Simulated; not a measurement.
Consider the silylene formation by 1,1-elimination: `CN([SiH2]O)[SiH2]Cl` → `CN[SiH2]Cl` + `O[SiH]`.

Calculated with an electronic-structure code (gas phase, PBE0-D4/def2-TZVP geometries, no zero-point term in ΔE). CCSD(T)/CBS is the MP2 limit (def2-TZVPP, def2-QZVPP) plus CCSD(T) − MP2 in def2-TZVPP, frozen cores. This one scheme is used for every species. Functionals use def2-TZVPP. Each species was taken in one conformer, which may not be the lowest.

```json
{"species": "`CN([SiH2]O)[SiH2]Cl`", "PBE0-D4 energy (Eh)": "-1211.75244"}
{"species": "`CN[SiH2]Cl`", "PBE0-D4 energy (Eh)": "-845.91225"}
{"species": "`O[SiH]`", "PBE0-D4 energy (Eh)": "-365.74313"}
```

Problem. Work out ΔE.

Solution. ΔE = (-845.91225) + (-365.74313) − (-1211.75244) = 0.09706 Eh = +2.64 eV. CCSD(T)/CBS gives +2.61 eV.

Largest T1 diagnostic among the species: 0.016.

The D4 term adds +0.25 eV with B3LYP and +0.14 eV with PBE0; it sums over pairs of atoms, weighted by their polarisabilities, and B3LYP, whose exchange is more repulsive, gets the larger term. From PBE to PBE0 (25 % exact exchange), in def2-TZVPP and without D4, ΔE moves by +0.19 eV.

B3LYP here is the variant with VWN-RPA as its local correlation; programs differ in this.

Wall-clock times of runs on species here: PBE0-D4/def2-TZVP vibrational analysis (2 runs), 6 s to 2.5 min each. They ran on 2 to 4 threads of Arm Neoverse V2 (where recorded). Some shared hosts; development build.
